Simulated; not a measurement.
The nobelium ion No3+, configuration [Rn] 5f13. All-electron calculation, scalar-relativistic Kohn-Sham, PBEsol, spin-polarised, spherical densities, finite nucleus; open shells are filled with parallel spins first (spin-orbit coupling, left out, can overturn this in heavy ions); Fermi nuclear charge, rms radius 5.9 fm (estimated from 0.836 A^(1/3) + 0.57 fm). Program: a radial shooting solver on a logarithmic mesh with Libxc functionals.

Local quantities along the radius. ELF = 1/(1 + alpha^2) is the electron localisation function; alpha = (tau - tau_W)/tau_unif compares the Pauli kinetic energy density with that of the uniform gas (summed over spins). tau is taken from the large components.

```
   r/bohr * ELF (the largest magnitude, 1, reaches the edge; | marks zero)
0.0007651 |                                                      *
  0.00102 |                                                      *
 0.001372 |                                                      *
  0.00183 |                                                      *
 0.002441 |                                                      *
 0.003281 |                                                      *
 0.004377 |                                                     *
 0.005884 |                                                    *
 0.007848 |                                                *
  0.01055 |                                  *
  0.01407 |                    *
  0.01892 |                   *
  0.02524 |                                *
  0.03366 |                                        *
  0.04525 |                                  *
  0.06036 |                   *
  0.08115 |                          *
   0.1082 |                                     *
   0.1455 |                        *
   0.1941 |                     *
   0.2609 |                                      *
    0.348 |                            *
   0.4642 |                 *
   0.6241 |                                  *
   0.8323 |                            *
    1.119 |                         *
    1.493 |                            *
    2.007 |                   *
    2.676 |   *
    3.598 *
    4.799 *
```

On this mesh the ELF has minima near r = 0.016, 0.060, 0.17, 0.46, 0.97 bohr, which separate the shells, and maxima near 0.034 (0.75), 0.11 (0.70), 0.26 (0.70), 0.62 (0.64), 1.5 (0.53).

The calculation behind this needed 0.51 s (wall time) on one thread (processor not recorded).
